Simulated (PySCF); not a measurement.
Correlation energy of Fe(18+) (iron, charge +18)

[He] 2s2 2p4, high-spin 3P determinant. Calculation: PySCF 2.14, in an uncontracted even-tempered set (15 s from 3.1 bohr⁻², ratio 2.5; 10 p from 4 bohr⁻², ratio 2.5; 5 d from 21 bohr⁻², ratio 2.7; 5 f from 32 bohr⁻², ratio 2.7); no relativity, point nucleus. Frozen: nothing; 8 electrons correlated; the 12 highest virtual orbitals of each spin left out.

```csv
level,correlation energy (mhartree)
CCSD,-258.44
(T),-0.22
CCSD(T),-258.66
```

Diagnostics: T1 = 0.00022, D1 = 0.0007, largest double amplitude 0.009.

Cost of the coupled-cluster step: about 60 core-seconds, for 8 correlated electrons.
